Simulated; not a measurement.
Values are calculated unless marked as measured or tabulated.
Isoelectronic series with 9 electrons, all held in the configuration [He] 2s2 2p5, which need not be the ground one along the series. Code: a radial shooting solver on a logarithmic mesh with Libxc functionals. Model: scalar-relativistic Kohn-Sham, r2SCAN, spin-unpolarised, spherical densities, finite nucleus; meta-GGA in the generalised Kohn-Sham scheme; Fermi nuclear charge, rms radius of each element as measured or else 0.836 A^(1/3) + 0.57 fm. Total energies (hartree) and mean radii <r> (bohr):

| ion | E (hartree) | 2p | 2s |
|---|---|---|---|
| F | -99.77706 | 1.097 | 1.002 |
| Si5+ | -279.96671 | 0.5063 | 0.5466 |
| K10+ | -555.20408 | 0.3337 | 0.3739 |
| Cr15+ | -926.43232 | 0.2491 | 0.2835 |
| Cu20+ | -1395.05707 | 0.1986 | 0.2278 |
| Se25+ | -1962.89929 | 0.1649 | 0.1899 |
| Ru35+ | -3405.76508 | 0.1227 | 0.1415 |
| In40+ | -4286.81730 | 0.1085 | 0.1250 |
| Xe45+ | -5279.27258 | 0.09719 | 0.1116 |
| Pr50+ | -6387.7501 | 0.08786 | 0.1005 |
| Gd55+ | -7617.6475 | 0.08004 | 0.09110 |
| Tm60+ | -8975.4841 | 0.07338 | 0.08302 |
| W65+ | -10468.8196 | 0.06765 | 0.07596 |
| Au70+ | -12106.8537 | 0.06264 | 0.06973 |
| Po75+ | -13900.4099 | 0.05823 | 0.06417 |
| Ac80+ | -15862.8184 | 0.05431 | 0.05914 |
| Pu85+ | -18009.6586 | 0.05080 | 0.05456 |
| Es90+ | -20363.0385 | 0.04764 | 0.05034 |

Cost: 18 timed runs behind this needed 0.04 to 0.05 s of wall time each (median 0.04 s), on one thread (processor not recorded).
